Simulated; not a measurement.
The gradient vanishes at this geometry of F2In (charge +1), reached from a start meant as [InF2]+, here in pieces F2 + In (point group C∞v).

```xyz
3

In    -0.2438     1.6710    -1.4550
F      0.0424    -0.3017     0.2616
F      0.2014    -1.3693     1.1935
```
Charge +1, spin multiplicity 1.

Task: Is this stationary point a minimum or a saddle point for PBE/def2-TZVP with def2 ECPs, restricted? Give the evidence from the Hessian.

Result: Saddle of order 2, 49i, 49i cm⁻¹. Vibrational wavenumbers (cm⁻¹): 49i, 49i, 64, 897. The lowest imaginary mode moves mainly F2, F3. Stepping along it and relaxing lowers the energy by 4.58 kJ/mol: the bonds are kept (pieces F2 + In) (that point against this one: another conformation or arrangement), and the point group is then Cs (very flat minimum (lowest mode 19 cm⁻¹; its symmetry is not resolved)). Another start of this set ends 266.8 kJ/mol lower than the final point (the intended structure, SMILES [F][In+][F]; D∞h). Which piece holds the charge is not read from the run. At the end point: Distances between the pieces and their soft modes are only loosely converged.
